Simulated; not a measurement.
## The atomisation energy (no zero-point term) down a group: Cl to I

Gas-phase molecules, one atom swapped for its congeners: Sn(CH3)3Cl (trimethyltin chloride); Sn(CH3)3Br (trimethyltin bromide); Sn(CH3)3I (iodotrimethylstannane). All are singlets with charge 0.

Shapes, held fixed at every level: PBE0-D4/def2-TZVP. Programs: an electronic-structure code. Values in eV.

| level | Sn(CH3)3Cl | Sn(CH3)3Br | Sn(CH3)3I |
| --- | --- | --- | --- |
| HF/def2-TZVPP | 38.65 | 38.28 | 37.76 |
| PBE-D4/def2-TZVPP | 51.82 | 51.38 | 50.85 |
| B3LYP-D4/def2-TZVPP | 51.17 | 50.75 | 50.22 |
| r2SCAN0-D4/def2-TZVPP | 50.95 | 50.55 | 49.99 |
| B2PLYP/def2-TZVPP | 50.68 | 50.25 | 49.71 |
| CCSD/def2-TZVPP | 49.72 | 49.34 | 48.78 |
| CCSD(T)/def2-TZVPP | 50.36 | 49.97 | 49.44 |

At CCSD(T)/def2-TZVPP the atomisation energy falls at every step, from 50.36 to 49.44 eV. Every level shows the same order. For atoms past krypton def2 sets carry core potentials with scalar relativity. Relativity is left out for Br. Outer-core shells of Br, I, Sn are correlated, in sets that cover them unevenly. Spin-orbit coupling, which grows down the group, is left out (summed over each molecule's free atoms 0.35, 0.47, 0.63 eV). Coupled cluster in double- or triple-zeta sets underbinds by a few per cent against its basis-set limit. CCSD also lacks the triples, which bind further.

Timing: 15 timed runs behind this (inputs of 14 atoms) took 4.7 to 20 s of wall time each (median 9 s), on one NVIDIA H100 GPU, with 2 threads of AMD EPYC 7R13. Among them: PBE-D4/def2-TZVPP single point (3 runs), 5.5 to 11 s each; CCSD(T)/def2-TZVPP single point (3 runs), 13 to 20 s each. Each time covers all that its run computed. The hosts and some GPUs were shared with other jobs. The program was a development build.
